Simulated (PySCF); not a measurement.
## Two probes of the same atoms: core binding energy and nuclear shielding

C4H9F3Si2.
Z-matrix (Å and degrees, PBE0-D3(BJ)/def2-SVP geometry), rows numbered from 1:
```
F 
C   1  1.3438
F   2  1.3443  1  106.94
F   2  1.3394  1  107.23  3   114.67
Si  2  1.9382  1  110.81  3  -121.20
Si  5  2.3448  2  107.98  1    62.26
C   6  1.8674  5  110.34  2  -178.62
C   7  1.5107  6  119.87  5   -80.18
C   8  1.4928  7   60.36  6  -109.93
H   5  1.4928  2  106.76  1  -176.57
H   5  1.4929  2  106.43  1   -59.68
H   6  1.4971  5  107.69  2    62.62
H   6  1.4956  5  108.49  2   -55.13
H   7  1.0962  6  115.08  5    64.34
H   8  1.0933  7  117.58  9  -108.62
H   8  1.0948  7  118.45  9   108.01
H   9  1.0934  7  117.49  8   108.62
H   9  1.0944  7  118.41  8  -108.09
```

Binding energies: PySCF 2.14.0, delta-SCF UKS SCAN, pcX-2 on the ionised atom, pcseg-1 elsewhere, spin-free X2C. Shieldings: GIAO B97-2/pcSseg-1, non-relativistic, same geometry.

| atom | isotropic shielding (ppm) |
| --- | --- |
| C2 | 49.2 |
| C7 | 193.9 |
| C8 | 179.0 |

Question: What are the C 1s binding energies of these atoms?

Answer: 
```tsv
atom	environment	C 1s (eV)	isotropic shielding (ppm)
C7	sp3 carbon bound to silicon	290.48	193.9
C8	three-membered-ring carbon	290.91	179.0
C2	CF3 carbon	297.18	49.2
```

Question: Among the listed atoms, is the one with the highest binding energy also the least shielded?

Answer: Yes: C2 has both (297.18 eV, 49.2 ppm).

By binding energy: C7 < C8 < C2. By shielding: C2 < C8 < C7.

Of atoms equivalent by bonding only the ionised one is listed; its partners' own values can differ in this conformer. Geometry: PBE0-D3(BJ)/def2-SVP, one conformer, isolated molecule.

Cost: of two timed runs behind this (inputs of 18 atoms), the shorter took 27 s of wall time and the longer 85 s, on one thread of Arm Neoverse V2. Of these: B97-2/pcSseg-1 NMR shielding, 27 s. The hosts were shared with other jobs, which can slow a run.
